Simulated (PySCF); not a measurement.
Order these species by their calculated properties.

Species are written as SMILES; each is one conformer at its optimised geometry, gas phase, non-relativistic unless stated; the electronic structure was computed with PySCF and density fitting.

Dipoles, sizes and rotational constants follow the conformer. The torsions of the flexible species, by atom-mapped SMILES:
- `[CH3:1][Si@H:2]([SiH3:3])[CH2:4][O:5][CH2:6][C:7]([F:8])([F:9])[F:10]`: C1–Si2–C4–O5 172°, Si2–C4–O5–C6 -171°, C4–O5–C6–C7 -68°, O5–C6–C7–F8 83°
- `[F:1][CH2:2]/[CH:3]=[CH:4]\[SiH2:5][C@H:6]([SiH3:7])[CH2:8][SiH3:9]`: F1–C2–C3–C4 148°, C3–C4–Si5–C6 173°, C4–Si5–C6–Si7 70°, Si5–C6–C8–Si9 -65°
- `[CH3:1][CH2:2][C@@H:3]1[SiH2:4][Si@H:5]([CH2:6][SiH3:7])[C@H:8]1[F:9]`: C1–C2–C3–Si4 -66°, Si4–Si5–C6–Si7 -47°
- `[CH3:1][C@H:2]1[SiH2:3][Si@H:4]([C:5]([F:6])=[C:7]([F:8])[F:9])[SiH2:10]1`: Si3–Si4–C5–F6 -45°
- `[CH3:1][C:2]([CH3:3])([CH3:4])/[CH:5]=[N:6]\[SiH2:7][PH2:8]`: C1–C2–C5–N6 63°, C5–N6–Si7–P8 92°, H–P8–Si7–N6 152°, H–P8–Si7–N6 59°
- `[CH3:1][SiH2:2][PH:3][SiH2:4][Cl:5]`: C1–Si2–P3–Si4 65°, Si2–P3–Si4–Cl5 42°
- `[CH2:1]=[CH:2][SiH2:3][Si@@H:4]([PH2:5])[C:6]#[C:7][C:8]([CH3:9])=[O:10]`: C1–C2–Si3–Si4 107°, C2–Si3–Si4–P5 -56°, H–P5–Si4–Si3 42°, H–P5–Si4–Si3 -51°
- `[CH3:1][Si@@H:2]1[CH2:3][Si@@H:4]([CH2:5][CH2:6][SiH3:7])[C@H:8]1[F:9]`: C3–Si4–C5–C6 167°, Si4–C5–C6–Si7 -179°

The conformers of `C[SiH2]C[C@@H]1[SiH2]C[SiH2][C@H]1F` and `O=C[Si]1(P)CC=CC1` aren't listed.

Task: Rank by HOMO energy, highest first (PBE0/pcSseg-1 at GFN2-xTB geometries).
A. `CC(C)(C)/C=N\[SiH2]P`
B. `FC/C=C\[SiH2][C@H]([SiH3])C[SiH3]`
C. `C[C@H]1[SiH2][Si@H](C(F)=C(F)F)[SiH2]1`
D. `C[SiH2]C[C@@H]1[SiH2]C[SiH2][C@H]1F`
E. `C[Si@H]([SiH3])COCC(F)(F)F`
F. `CC[C@@H]1[SiH2][Si@H](C[SiH3])[C@H]1F`

Result: A (-6.78 eV), C (-7.13 eV), F (-7.49 eV), D (-7.63 eV), B (-7.88 eV), E (-8.11 eV).

Task: Give the two extremes of that set in hartree.

Result: `C[Si@H]([SiH3])COCC(F)(F)F`: -0.298 Eh; `CC(C)(C)/C=N\[SiH2]P`: -0.249 Eh.

Task: Rank by smallest rotational constant, lowest first (GFN2-xTB).
A. `CC(C)(C)/C=N\[SiH2]P`
B. `C[SiH2]P[SiH2]Cl`
C. `CC[C@@H]1[SiH2][Si@H](C[SiH3])[C@H]1F`
D. `C[C@H]1[SiH2][Si@H](C(F)=C(F)F)[SiH2]1`
E. `C=C[SiH2][Si@@H](P)C#CC(C)=O`

Result: E (0.334 GHz), D (0.389 GHz), C (0.542 GHz), A (0.675 GHz), B (0.947 GHz).

Task: Rank by dipole moment, highest first (PBE0/pcSseg-1 at GFN2-xTB geometries).
A. `C=C[SiH2][Si@@H](P)C#CC(C)=O`
B. `C[C@H]1[SiH2][Si@H](C(F)=C(F)F)[SiH2]1`
C. `CC(/C=N\[SiH2]P)(C)C`
D. `C1[Si@H]([C@H]([Si@@H]1C)F)CC[SiH3]`

Result: A (2.57 D), D (2.30 D), B (2.13 D), C (1.84 D).

Task: Give the two extremes of that set in atomic units.

Result: `CC(C)(C)/C=N\[SiH2]P`: 0.72 au; `C=C[SiH2][Si@@H](P)C#CC(C)=O`: 1.01 au.

Task: Rank by HOMO–LUMO gap, lowest first (PBE0/pcSseg-1 at GFN2-xTB geometries).
A. `C=C[SiH2][Si@@H](P)C#CC(C)=O`
B. `C[SiH2]C[C@@H]1[SiH2]C[SiH2][C@H]1F`
C. `C[Si@H]([SiH3])COCC(F)(F)F`
D. `CC(C)(C)/C=N\[SiH2]P`
E. `O=C[Si]1(P)CC=CC1`

Result: E (5.20 eV), A (5.50 eV), D (5.85 eV), B (8.06 eV), C (8.23 eV).

Task: By how much do the two ends of that ranking differ?

Result: By 3.03 eV, between `C[Si@H]([SiH3])COCC(F)(F)F` and `O=C[Si]1(P)CC=CC1`.

Time and hardware: 10 timed runs behind this (inputs of 13 to 24 atoms) took 40 s to 2.4 min of wall time each (median 99 s), on one thread of various Arm Neoverse processors. The hosts were shared, so the times are rough.
